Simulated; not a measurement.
All-electron atom: Os+ in [Xe] 4f14 5d5 6s1 7s1 (not the ground configuration). Method: scalar-relativistic Kohn-Sham, PBE, spin-polarised, spherical densities, point nucleus; open shells are filled with parallel spins first (spin-orbit coupling, left out, can overturn this in heavy ions); computed with a radial shooting solver on a logarithmic mesh with Libxc functionals.

Unscreened Slater integrals over Kohn-Sham orbitals (cm^-1). They are taken over the spin-up orbitals. Empty in this configuration: 6p.

integral,value
"F0(7s,7s)",32441
"F0(7s,6s)",39991
"G0(7s,6s)",2086.7
"F0(7s,5d)",41653
"G2(7s,5d)",2239.6
"F0(7s,5p)",42490
"G1(7s,5p)",1105.6
"F0(7s,6p)",38600
"G1(7s,6p)",5342.1
"F0(6s,6s)",77421
"F0(6s,5d)",89741
"G2(6s,5d)",23635
"F0(6s,5p)",95287
"G1(6s,5p)",8030.3
"F0(6s,6p)",66669
"G1(6s,6p)",40376
"F0(5d,5d)",120290
"F2(5d,5d)",62570
"F4(5d,5d)",41353
"F0(5d,5p)",138200
"F2(5d,5p)",67617
"G1(5d,5p)",80424
"G3(5d,5p)",49691
"F0(5d,6p)",73211
"F2(5d,6p)",25215
"G1(5d,6p)",12303
"G3(5d,6p)",9918.9
"F0(5p,5p)",169160
"F2(5p,5p)",91287
"F0(5p,6p)",76273
"F2(5p,6p)",18040
"G0(5p,6p)",3350.8
"G2(5p,6p)",4543.7
"F0(6p,6p)",59894
"F2(6p,6p)",32205

Derived for the open shells (J is the average intra-shell exchange parameter used in DFT+U). 5d: Racah B = F2/49 - 5 F4/441 = 808.1 cm^-1, C = 35 F4/441 = 3282 cm^-1, C/B = 4.06, F4/F2 = 0.661, J = (F2 + F4)/14 = 7423 cm^-1.

Timing: the run behind this took 0.38 s of wall time on one thread (processor not recorded).
